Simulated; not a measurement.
Reaction (hydrogenolysis of a B–C bond): `OB(Cl)CF` + H₂ → `OBCl` + `CF`

Program: an electronic-structure code. Geometries: PBE0-D4/def2-TZVP. ΔE: electronic, gas phase. CCSD(T)/CBS is the MP2 limit (def2-TZVPP, def2-QZVPP) plus CCSD(T) − MP2 in def2-TZVPP, frozen cores. This one scheme is used for every species. DFT in def2-TZVPP. Each species was taken in one conformer, which may not be the lowest.

`OB(Cl)CF`:

Z-matrix (Å, degrees):
```
C
F 1 1.378
B 1 1.580 2 114.3
H 1 1.099 2 108.1 3 -122.5
H 1 1.099 2 108.1 3 122.5
Cl 3 1.749 1 121.0 2 0.3
O 3 1.349 1 121.4 2 -179.8
H 7 0.961 3 114.5 1 0.1
```

H₂:

Cartesian coordinates in Å:
```
H -0.061 0.367 -0.031
H 0.061 -0.367 0.031
```

`OBCl`:

Cartesian coordinates in Å:
```
O -0.125 -0.679 -0.807
B -0.281 0.060 0.300
Cl 0.971 1.189 0.825
H 0.711 -0.529 -1.261
H -1.276 -0.042 0.942
```

`CF`:

Cartesian coordinates in Å:
```
C -0.050 -0.023 0.025
F 1.087 0.498 -0.548
H -0.917 0.547 -0.318
H 0.033 0.047 1.112
H -0.153 -1.069 -0.272
```

```csv
level,ΔE (kJ/mol),difference from CCSD(T)/CBS
PBE-D4,-30.9,7.0
BLYP-D4,-33.6,4.3
B97M-V,-33.7,4.2
ωB97X-V,-36.4,1.5
B2PLYP,-42.8,-4.9
PBE,-36.2,1.7
BHLYP,-48.8,-10.9
CAM-B3LYP,-43.0,-5.1
MP2/def2-SVP,-38.6,-0.7
CCSD/def2-TZVPP,-42.7,-4.8
CCSD(T)/CBS,-37.9,0
```

Largest T1 diagnostic among the species: 0.012.

From BLYP to BHLYP (50 % exact exchange), in def2-TZVPP and without D4, ΔE moves by −4.1 kJ/mol. At CCSD(T), def2-SVP lies −3.5 kJ/mol from the extrapolated value and def2-TZVPP −1.0 kJ/mol. The D4 term adds +8.4 kJ/mol with B3LYP and +4.6 kJ/mol with PBE0; it sums over pairs of atoms, weighted by their polarisabilities, and B3LYP, whose exchange is more repulsive, gets the larger term.

B3LYP here is the variant with VWN-RPA as its local correlation; programs differ in this.

CCSD(T)/CBS has its own doubt, a few kJ/mol and more with outer-core shells, so smaller differences from it don't rank the levels.

Wall times of runs on species here (2 to 8 atoms): CCSD(T)/def2-SVP single point (4 runs), 0.1 to 4.1 s each; PBE0-D4/def2-TZVPP single point (4 runs), 0.05 to 3 s each; wB97X-V/def2-TZVPP single point (4 runs), 0.15 to 8.5 s each; CCSD(T)/def2-TZVPP single point (4 runs), 0.1 s to 1.9 min each; CCSD(T)/def2-QZVPP single point (3 runs), 0.15 s to 4.8 min each; PBE0-D4/def2-TZVP vibrational analysis (4 runs), 0.15 s to 2 min each. They ran on 2 threads of Arm Neoverse V2 (where recorded). Some hosts were shared, and the program was a development build.
